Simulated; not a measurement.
Reactions of AlFH₂OZn (`[OH][Al]([F])[ZnH]`).

Gas-phase electronic energies from the program, PBE0-D4/def2-TZVP geometries. CCSD(T)/CBS adds triple-zeta CCSD(T) − MP2 to the extrapolated MP2 energy (def2 sets, frozen cores). This one scheme is used for every species. DFT in def2-TZVPP. Elements past krypton have def2 core potentials. For Te outer-core shells are correlated without core-valence functions, which leaves a few kJ/mol of doubt a bond. Scalar relativity is left out up to krypton. One conformer a species, not always the lowest.

| reaction | HF/CBS(def2) (kJ/mol) | revPBE-D4 (kJ/mol) | PBE-D4 (kJ/mol) | CCSD(T)/CBS(def2) (kJ/mol) |
| --- | --- | --- | --- | --- |
| `[OH][Al]([F])[ZnH]` + `CB(C)C` → `[CH3][Al]([OH])[F]` + `C[B](C)[ZnH]` | 88 | 68 | 69 | 69 |
| `[OH][Al]([F])[ZnH]` + H₂S → `[OH][Al]([F])[SH]` + `[ZnH2]` | -69 | -64 | -60 | -67 |
| `[OH][Al]([F])[ZnH]` + `CCCF` → `[OH][Al]([F])[CH2]CF` + `[CH3][ZnH]` | 32 | 13 | 12 | 10 |
| `[OH][Al]([F])[ZnH]` + H₂Te → `[OH][Al]([F])[TeH]` + `[ZnH2]` | -70 | -67 | -65 | -74 |

Largest T1 diagnostic: 0.016, for `[ZnH2]`.

Wall-clock times of runs on species here (3 to 13 atoms): revPBE-D4/def2-TZVPP single point (12 runs), 0.15 to 9.5 s each; PBE0-D4/def2-TZVP vibrational analysis (12 runs), 1.5 s to 6.2 min each. They ran on 2 to 4 threads of various Arm Neoverse and Intel Xeon processors (where recorded). Some hosts were shared, and the program was a development build.
